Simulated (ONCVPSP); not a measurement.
**PBEsol ONCV dataset for calcium (Ca), scalar-relativistic all-electron reference.**

ONCVPSP 4.0.1 input, shortened (lines: element, Z, core and valence counts, functional; n l f; lmax; l rc ep ncon nbas qcut; lloc lpopt rc5 dvloc0; l nproj debl; icmod fcfact rcfact), PBEsol, scalar-relativistic:

```
  Ca 20.00    3    4  -116133      upf
    1    0    2.00
    2    0    2.00
    2    1    6.00
    3    0    2.00
    3    1    6.00
    4    0    1.50
    4    1    0.50
    2
    0    2.10    0.00    4    8    6.00
    1    2.05    0.00    4    7    8.00
    2    2.05    0.13    5    8    5.40
    4    5    1.45    6.00
    0    2    2.00
    1    2    2.30
    2    2    1.30
    0    0.00    0.00
```

In the d channel the program set the typed energies aside and used -0.092, 1.208 Ha.

All-electron outer shells of the reference configuration (PBEsol, scalar-relativistic, ld1.x):

```json
{"shell": "2p", "level (eV)": "-335.18", "outermost node (bohr)": "–", "outermost maximum (bohr)": "0.25"}
{"shell": "3s", "level (eV)": "-47.66", "outermost node (bohr)": "0.45", "outermost maximum (bohr)": "0.99"}
{"shell": "3p", "level (eV)": "-28.64", "outermost node (bohr)": "0.42", "outermost maximum (bohr)": "1.04"}
{"shell": "4s", "level (eV)": "-4.10", "outermost node (bohr)": "1.43", "outermost maximum (bohr)": "3.38"}
{"shell": "4p", "level (eV)": "-1.67", "outermost node (bohr)": "1.62", "outermost maximum (bohr)": "4.34"}
```

Results:

```json
{
 "Cutoffs needed": "15 Ha and 19 Ha (the cutoffs (Ha) at which the residual kinetic energy of the hardest occupied pseudo-wave falls to 1 and 0.1 mHa per electron) The cutoffs count occupied waves only; projector 1 of the d channel, the hardest unoccupied one, needs 42 Ha at the loose tolerance.",
 "Ghost test": "no bound ghost flagged; no localised positive-energy state flagged",
 "Largest excitation error": "-1.6 meV (all-electron minus pseudo) for 3s2 3p6 4s0 4p0, out of 4 test configurations"
}
```

Generation and tests took about 3.1 s on one core of a shared server CPU.
